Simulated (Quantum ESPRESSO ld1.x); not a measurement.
The run below uses ld1.x (Quantum ESPRESSO 7.5).

```
 &input
    zed=93.0,
    iswitch=1,
    rel=1,
    dft='PBE',
    config='[Rn] 5f5',
    verbosity='high',
    prefix='ld1',
    max_out_wfc=37,
    file_charge='ld1.rho',
 /
```

Output (excerpt):

```
     Program LD1 v.7.5 starts

     --------------------------- All-electron run ----------------------------

     scalar relativistic calculation

     atomic number is 93.00
     dft =PBE   lsd =0 sic =0 latt =0  beta=0.20 tr2=1.0E-14
     Exchange-correlation= PBE
                           (   1   4   3   4   0   0   0)
     mesh =2143 r(mesh) =  99.82319 a.u. xmin = -8.00 dx = 0.00800
     1 Ry =  13.60569312 eV, c = 137.03599908

     n l     nl                  e(Ry)          e(Ha)          e(eV)
     1 0     1S 1( 2.00)   -8763.935727604   -4381.967863802-119239.4200594
     2 0     2S 1( 2.00)   -1645.998397352    -822.999198676 -22394.9490753
     2 1     2P 1( 6.00)   -1361.247008636    -680.623504318 -18520.7090641
     3 0     3S 1( 2.00)    -417.600249865    -208.800124932  -5681.7408477
     3 1     3P 1( 6.00)    -338.818079767    -169.409039883  -4609.8548178
     4 0     4S 1( 2.00)    -107.658132332     -53.829066166  -1464.7635107
     4 1     4P 1( 6.00)     -81.952651617     -40.976325809  -1115.0226285
     3 2     3D 1(10.00)    -271.902806264    -135.951403132  -3699.4261413
     5 0     5S 1( 2.00)     -24.596517556     -12.298258778   -334.6526698
     5 1     5P 1( 6.00)     -16.618767719      -8.309383860   -226.1098537
     4 2     4D 1(10.00)     -56.564881066     -28.282440533   -769.6044133
     6 0     6S 1( 2.00)      -4.431726238      -2.215863119    -60.2967072
     5 2     5D 1(10.00)      -8.351434474      -4.175717237   -113.6270546
     4 3     4F 1(14.00)     -29.796246569     -14.898123285   -405.3985870
     6 1     6P 1( 6.00)      -2.568154067      -1.284077033    -34.9415161
     5 3     5F 1( 5.00)      -1.052669915      -0.526334957    -14.3223038

     final scf error:  9.3E-15 reached in  36 iterations

     Etot =  -57533.419914 Ry,  -28766.709957 Ha, -782782.055671 eV

     Ekin =   68080.916401 Ry,   34040.458201 Ha,  926288.056086 eV
     Encl = -145956.871890 Ry,  -72978.435945 Ha,-1985844.408128 eV
     Eh   =   21304.744286 Ry,   10652.372143 Ha,  289865.812813 eV
     Exc  =    -962.208711 Ry,    -481.104355 Ha,  -13091.516441 eV
```

Run on one thread of a shared host, so times are rough (Intel(R) Xeon(R) Processor @ 2.60GHz): 0.85 s of CPU time, 1.1 s wall, 36 iterations on 2143 mesh points.
